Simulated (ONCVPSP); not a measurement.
# Rn, ONCV: configuration errors across variants

Rn, optimised norm-conserving Vanderbilt (ONCV), made with ONCVPSP 4.0.1 (PBE, scalar-relativistic). Core [Xe] 4f14 5d10, reference 6s2 6p6. Waves: 6s: rc 1.75 bohr, ncon 3, nbas 7, qcut 3 1/bohr, 2 projectors, debl 1 Ha; 6p: rc 1.75 bohr, ncon 4, nbas 7, qcut 3.9 1/bohr, local. Local part: the p channel. Core correction: Teter function, fcfact 1.75, rcfact 1.6.

All-electron excitation energies from the reference (eV): (1) 6s2 6p5 11.750; (2) 6s2 6p4 32.133; (3) 6s2 6p3 61.839; (4) 6s2 6p5.5 4.846.

Errors AE − PS in meV (a dash: test not solved or not reliable):

| change | (1) | (2) | (3) | (4) | bound ghosts | GHOST(+) flags above zero |
| --- | --- | --- | --- | --- | --- | --- |
| base | -19 | -88 | -247 | -5.0 | none | none |
| core correction Teter function, fcfact 1.7, rcfact 1.6 | -18 | -86 | -242 | -4.9 | none | none |
| core correction Teter function, fcfact 2.1, rcfact 1.6 | -21 | -100 | -280 | -5.5 | none | none |
| core correction Teter function, fcfact 3, rcfact 1.6 | -26 | -128 | -356 | -6.7 | none | none |
| core correction Teter function, fcfact 4.7, rcfact 1.6 | -36 | -177 | -484 | -8.9 | none | none |
| core correction Teter function, fcfact 6, rcfact 1.6 | -44 | -210 | -569 | -10 | none | none |
| core correction Teter function, fcfact 6.6, rcfact 1.6 | -47 | -224 | -604 | -11 | none | none |
| core correction Teter function, fcfact 7.4, rcfact 1.6 | -50 | -242 | -648 | -12 | none | none |

(1) Give the same row for: core correction Teter function, fcfact 4.1, rcfact 1.6.

Results:

(1) -33, -161, -444, -8.2; bound ghosts: none; GHOST(+) flags above zero: none.

Run times: 9 timed runs behind this took 3.1 to 3.3 s of wall time each (median 3.2 s), on one thread (processor not recorded).
